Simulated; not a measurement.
Geometry optimisation, DFT PBE-D3(BJ), scalar-relativistic, plane waves, PAW.

Input file:

```yaml
crystal:
  lattice:
    - [6.073178, 0.0, 0.0]
    - [0.0, 6.073178, 0.0]
    - [0.0, 0.0, 6.073178]
  atoms:
    - { symbol: O, position: [0.9172489, 0.3450399, 0.798694] }
    - { symbol: H, position: [1.0444816, 0.4101324, 0.7279165] }
    - { symbol: H, position: [0.8195433, 0.3098747, 0.6776499] }
    - { symbol: O, position: [0.9053239, 0.9539925, 0.1033371] }
    - { symbol: H, position: [1.0642062, 0.9629456, 0.1138672] }
    - { symbol: H, position: [0.8802392, 0.841351, -0.0067414] }
    - { symbol: O, position: [0.4621097, 0.8903544, 0.7206747] }
    - { symbol: H, position: [0.4252911, 0.9720591, 0.5887529] }
    - { symbol: H, position: [0.3864498, 0.7511775, 0.7022351] }
    - { symbol: O, position: [0.7807674, 0.5470486, 0.2844026] }
    - { symbol: H, position: [0.6962546, 0.6562792, 0.2046472] }
    - { symbol: H, position: [0.6772247, 0.4281543, 0.3084376] }
    - { symbol: O, position: [0.4666091, 0.4821224, 0.8654231] }
    - { symbol: H, position: [0.33375, 0.419368, 0.9274311] }
    - { symbol: H, position: [0.4883186, 0.6164328, 0.9486339] }
    - { symbol: O, position: [1.0135575, 0.8084542, 0.6318989] }
    - { symbol: H, position: [0.8644839, 0.8252509, 0.6860243] }
    - { symbol: H, position: [1.1028459, 0.883019, 0.7409966] }
    - { symbol: Li, position: [0.4429056, 0.0491811, 0.2265042] }
    - { symbol: Cl, position: [0.3284923, 0.5501263, 0.341227] }
basis:
  ecutwfc: 420.0
kpoints:
  mp_grid: { grid: [1, 1, 1] }
hamiltonian:
  xc: pbe
  dispersion: d3bj
scf:
  occupations: { method: fermi_dirac, width: 0.05 }
  lower_state_search: "off"
relax:
  f_tol: 0.3
  max_steps: 15
  adjacent_minimum: "off"
output:
  write_density: true
  write_potential: true
  elf: true
  volumetric_format: npy
```

Run as:

```bash
$ dft run input.yaml --threads 1 --pin off --max-ram 3072MiB --backend cpu --events-out ev --progress --plain --runs-dir out
```

Question: Where does it end, and by what steps?

Answer: The run ended unconverged. Limits of this set-up: coarse k mesh. After 14 steps the energy has fallen by 5.769 eV; Cl20 moved furthest, 1.64 Å. Joined: O4–Li19, O7–Li19, O13–Li19, Li19–Cl20.

| step | energy less start (eV) | largest force component (eV/Å) | accepted |
| --- | --- | --- | --- |
| 0 | 0.0000 | 1.184 | yes |
| 1 | -0.8109 | 1.840 | yes |
| 2 | -1.4810 | 1.813 | yes |
| 3 | -2.1066 | 1.748 | yes |
| 4 | -2.7277 | 1.321 | yes |
| 5 | -3.3030 | 1.043 | yes |
| 6 | -3.8189 | 0.904 | yes |
| 7 | -4.2604 | 0.802 | yes |
| 8 | -4.6268 | 1.658 | yes |
| 9 | -4.8992 | 1.404 | yes |
| 10 | -5.1576 | 1.246 | yes |
| 11 | -5.3456 | 0.867 | yes |
| 12 | -5.4853 | 0.667 | yes |
| 13 | -5.6404 | 0.670 | yes |
| 14 | -5.7693 | 0.714 | yes |

```xyz
20
Lattice="6.0732 0.0000 0.0000 0.0000 6.0732 0.0000 0.0000 0.0000 6.0732" Properties=species:S:1:pos:R:3
O 6.457 1.825 4.477
H 6.143 2.614 3.977
H 5.707 1.642 5.079
O 5.142 5.779 0.484
H 5.943 5.819 1.050
H 5.468 5.331 -0.341
O 3.076 5.663 4.470
H 2.826 6.444 3.940
H 2.549 4.957 4.035
O 4.292 3.056 1.847
H 4.875 3.773 1.515
H 3.515 3.579 2.160
O 2.838 1.956 5.836
H 1.923 2.188 5.566
H 3.135 2.630 6.485
O 5.666 4.641 4.147
H 4.774 4.996 3.942
H 6.283 5.165 3.551
Li 3.243 0.144 0.314
Cl 1.777 4.943 1.794
```

Time of the run: 27 s on 1 thread of Arm Neoverse V1 (shared host), peak memory 0.34 GiB.
